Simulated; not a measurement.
Input (CCSD(T)/def2-QZVPPD):
A basis named .json is the Basis Set Exchange file of that set.

Input:
```yaml
crystal:
  periodic: [false, false, false]
  atoms:
    - {symbol: K, position_ang: [-0.00000000, -0.00000000, -2.37561158]}
    - {symbol: Au, position_ang: [0.00000000, 0.00000000, 0.57134962]}
basis:
  gaussian:
    orbitals: def2-QZVPPD.json
total_charge: 1
magnetization: {spin_polarized: true, initial_magnetization: 1}
correlation: {method: ccsd_t, electrons: outside_noble_gas}
```

End of the output:

```
mean field evaluation 576: about -19961.1033 eV, gradient 5.2e-2 eV
mean field evaluation 608: about -19961.1009 eV, gradient 5.8e-2 eV
mean field evaluation 640: about -19967.8572 eV, gradient 1.8e-3 eV
mean field evaluation 672: about -19965.8432 eV, gradient 6.1e-1 eV
mean field evaluation 704: about -19967.8572 eV, gradient 3.2e-2 eV
mean field evaluation 736: about -19966.0402 eV, gradient 3.2e-2 eV
mean field evaluation 768: about -19965.8918 eV, gradient 7.4e-3 eV
mean field evaluation 800: about -19965.8046 eV, gradient 3.6e-1 eV
mean field -19967.85723469 eV, -733.8052186752 hartree, gradient 1.9e-6 eV, S^2 0.756459; 10 other end points of the search recorded, 0 dependent functions left out
determinant -19967.85723469 eV, -733.8052186752 hartree, with singles and doubles -19977.74983222 eV, -734.1687649290 hartree
determinant -19966.04020412 eV, -733.7384440334 hartree, with singles and doubles -19975.85934625 eV, -734.0992908510 hartree
determinant -19965.89178266 eV, -733.7329896451 hartree, with singles and doubles -19975.70375398 eV, -734.0935729406 hartree
determinant -19965.83268402 eV, -733.7308178102 hartree, with singles and doubles -19975.65101593 eV, -734.0916348530 hartree
13 core orbitals not correlated
reference -19967.85723469 eV, -733.8052186752 hartree; 6, 5 occupied and 139, 140 virtual orbitals, 1018 factors
second order -10.70448252 eV of doubles, -0.00000000 eV of singles
coupled cluster: 1.50 GiB planned
cycle   1  -9.79094264 eV  change   -4.1e-1 eV  update   2.0e-2
cycle   2  -9.81364048 eV  change   -2.3e-2 eV  update   5.8e-3
cycle   3  -9.81181434 eV  change    1.8e-3 eV  update   2.7e-3
cycle   4  -9.81168624 eV  change    1.3e-4 eV  update   9.3e-4
cycle   5  -9.81247842 eV  change   -7.9e-4 eV  update   5.7e-4
cycle   6  -9.81257125 eV  change   -9.3e-5 eV  update   3.9e-4
cycle   7  -9.81247312 eV  change    9.8e-5 eV  update   2.6e-4
cycle   8  -9.81251782 eV  change   -4.5e-5 eV  update   1.4e-4
cycle   9  -9.81252690 eV  change   -9.1e-6 eV  update   6.3e-5
cycle  10  -9.81251074 eV  change    1.6e-5 eV  update   2.3e-5
cycle  11  -9.81251643 eV  change   -5.7e-6 eV  update   6.6e-6
perturbative correction -0.46162413 eV, -0.0169643740 hartree
Total energy: -19978.13137525 eV, -734.1827863768 hartree
```

This state (charge 1, doublet) is run at the relaxed geometry of the species with charge 0 and multiplicity 1.
